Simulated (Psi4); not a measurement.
CH2F3O3S (SMILES O=S(=O)([OH2+])C(F)(F)F), charge +1, singlet, at a GFN2-xTB geometry, with bond 10-4 at 2.0 times its length.

Here is a job for Psi4.
```
memory 2 GB

molecule mol {
1 1
O    -1.158827   -1.436050    0.611836
S    -0.688260   -0.123378    0.509018
O    -1.070127    0.956060    1.311580
O    -1.456276    0.398058   -1.176182
C     1.072983    0.023007   -0.214665
F     1.917282   -0.282278    0.721943
F     1.186975    1.261129   -0.609567
F     1.110093   -0.812264   -1.216079
H    -1.965133   -0.275410   -1.676104
H    -2.359561    2.137114   -1.273307
}

set {
  basis def2-sv(p)
  reference rks
}

energy('pbe')
print_variables()
```

**Question.** What does this run give for the total energy, number of basis functions, nuclear repulsion energy?

**Answer.** 
```
Quantity                         Result
-------------------------  ------------
total energy               -960.8690 Eh
number of basis functions           120
nuclear repulsion energy    571.3518 Eh
```

**Question.** Roughly what does it cost on one core?

**Answer.** roughly 16 core-seconds.
